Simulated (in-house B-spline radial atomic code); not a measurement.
**One electron outside the [Ar] 3d10 core: Fr⁵⁸⁺**

Computed with an all-electron radial atomic-structure program (B-spline basis), no-pair Dirac-Coulomb Hamiltonian, finite nucleus. Rungs: frozen-core Dirac-Hartree-Fock (DHF); Brueckner orbitals from the second-order correlation potential; the same with the Coulomb interaction screened by the core and the hole-particle interaction summed; Breit and QED terms from differences of relaxed Dirac-Fock atoms, where computed. Partial waves beyond l = 6 are extrapolated. The tables show a selection of states; those near core-excited levels, with erratic corrections or far from their DHF start are never shown.

Command:
```bash
python run_mb.py task.json out
```
Settings (nuclear radius in fm, box in bohr, cutoff in hartree):
```
basis_form          2
Z                   87
core_configuration  [Ar] 3d10
rms_radius          5.6951
mass_number         223
speed_of_light      137.036
box_radius          3.58
lmax                6
intervals           57
virtual_cutoff      15138.0
```

Time taken, with all properties: 110 s on 1 thread of Arm Neoverse N1, on a shared host.

Removal energies (eV):

| state | DHF | second order | screened | Breit + QED | final |
| --- | --- | --- | --- | --- | --- |
| 4s1/2 | 3912.43 | 3914.57 | 3914.48 | -6.65 | 3907.83 |
| 4p1/2 | 3780.04 | 3782.36 | 3782.27 | -6.22 | 3776.05 |
| 4p3/2 | 3538.79 | 3540.67 | 3540.6 | -3.7 | 3536.89 |
| 4d3/2 | 3342.79 | 3345.03 | 3344.94 | -2.6 | 3342.34 |
| 4d5/2 | 3292.03 | ? | ? | ? | ? |
| 4f5/2 | 3086.19 | 3088.27 | 3088.22 | - | - |
| 4f7/2 | 3071.21 | 3073.16 | 3073.12 | - | - |
| 5s1/2 | 2356.37 | 2357.5 | 2357.44 | -3.05 | 2354.39 |
| 5p1/2 | 2291.57 | 2292.8 | 2292.73 | -2.88 | 2289.85 |
| 5p3/2 | 2177.03 | 2178.09 | 2178.03 | -1.75 | 2176.28 |
| 5d3/2 | 2082.69 | ? | ? | ? | ? |
| 5d5/2 | 2057.81 | 2058.88 | 2058.82 | -0.806 | 2058.02 |
| 5f5/2 | 1965.73 | 1966.63 | 1966.6 | - | - |
| 5f7/2 | 1957.38 | 1958.24 | 1958.2 | - | - |

**Question.** What does correlation do to 5d3/2?

**Answer.** It adds 1.171 eV to the removal energy in second order and 1.108 eV with screening; Breit and QED add -1.25 eV, for a final 2082.55 eV.

**Question.** What does correlation do to 4d5/2?

**Answer.** It adds 2.061 eV to the removal energy in second order and 1.987 eV with screening; Breit and QED add -1.76 eV, for a final 3292.26 eV.

**Question.** How does the lowest state compare with the NIST ionisation energy?

**Answer.** 4s1/2 is bound by 3907.8 eV, without recoil; NIST lists 3907 ± 4 eV (semi-empirical), a difference of +0.83 eV.

Electric-dipole lines from 4s1/2 (reduced matrix elements in atomic units, length form, static core polarisation, sign of DHF taken positive):

```json
{"upper": "4p1/2", "DHF": "0.2494", "+ core polarisation": "0.2426", "+ Brueckner": "0.2424", "λ (nm)": "9.4081", "A (s⁻¹)": "7.15e+10"}
{"upper": "4p3/2", "DHF": "0.3635", "+ core polarisation": "0.354", "+ Brueckner": "0.3538", "λ (nm)": "3.3424", "A (s⁻¹)": "1.7e+12"}
```

Magnetic hyperfine constants per unit nuclear g factor (MHz, nucleus as a uniformly magnetised ball; they apply to isotopes with nuclear spin):

```json
{"state": "4s1/2", "DHF": "4.028e+06", "+ core polarisation": "4.144e+06", "+ Brueckner": "4.154e+06"}
{"state": "4p1/2", "DHF": "1.377e+06", "+ core polarisation": "1.419e+06", "+ Brueckner": "1.422e+06"}
{"state": "4p3/2", "DHF": "116200", "+ core polarisation": "119400", "+ Brueckner": "119700"}
{"state": "5s1/2", "DHF": "1.885e+06", "+ core polarisation": "1.933e+06", "+ Brueckner": "1.935e+06"}
{"state": "5p1/2", "DHF": "651600", "+ core polarisation": "668800", "+ Brueckner": "669800"}
{"state": "5p3/2", "DHF": "56120", "+ core polarisation": "57000", "+ Brueckner": "57100"}
```
